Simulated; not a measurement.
`C=CC[Si](Cl)(Cl)CC=C`, relaxed with RKS PBE-D4/def2-SVP from a rough embedded geometry. The force threshold is 0.03 eV/Å; the program also tests the step.

Total charge 0; spin multiplicity 1.

Start:

```xyz
19

C    -1.511    2.364   -0.285
C    -0.284    2.062    0.162
C    -0.070    1.234    1.405
Si    0.990   -0.350    1.246
Cl    1.333   -1.073    3.133
Cl    2.782    0.064    0.499
C     0.129   -1.631    0.258
C    -0.181   -1.321   -1.209
C     0.443   -2.003   -2.193
H    -1.645    2.890   -1.220
H    -2.386    1.988    0.199
H     0.560    2.432   -0.358
H     0.481    1.896    2.100
H    -0.990    1.002    1.953
H     0.682   -2.576    0.332
H    -0.846   -1.870    0.698
H    -0.858   -0.549   -1.440
H     0.247   -1.732   -3.198
H     1.126   -2.827   -2.080
```

```
step  energy (eV)  largest force (eV/Å)  largest move (Å)
   1  -39272.2828                 2.509             0.000
   2  -39272.6826                 0.934             0.141
   3  -39272.7441                 0.851             0.195
   4  -39272.7713                 0.525             0.200
   5  -39272.8068                 0.088             0.069
   6  -39272.8096                 0.042             0.025
   7  -39272.8123                 0.046             0.062
   8  -39272.8140                 0.098             0.069
   9  -39272.8151                 0.164             0.124
  10  -39272.8162                 0.089             0.016
  11  -39272.8166                 0.068             0.027
  12  -39272.8169                 0.048             0.048
  13  -39272.8173                 0.022             0.011
```

End:

```xyz
19

C    -1.485    2.179   -0.391
C    -0.259    1.954    0.118
C     0.027    1.285    1.429
Si    0.911   -0.377    1.256
Cl    1.272   -1.101    3.182
Cl    2.747   -0.051    0.324
C    -0.026   -1.710    0.299
C    -0.267   -1.341   -1.136
C     0.509   -1.720   -2.168
H    -1.617    2.663   -1.371
H    -2.400    1.896    0.157
H     0.627    2.256   -0.469
H     0.695    1.908    2.064
H    -0.903    1.104    2.011
H     0.583   -2.634    0.391
H    -0.976   -1.885    0.851
H    -1.120   -0.667   -1.328
H     0.295   -1.388   -3.195
H     1.388   -2.371   -2.023
```

Hardware: 6 threads of an AMD EPYC 7R13 on a shared host and a share of an NVIDIA H100 80 GB. Wall time 34 s, peak host memory 0.86 GiB.
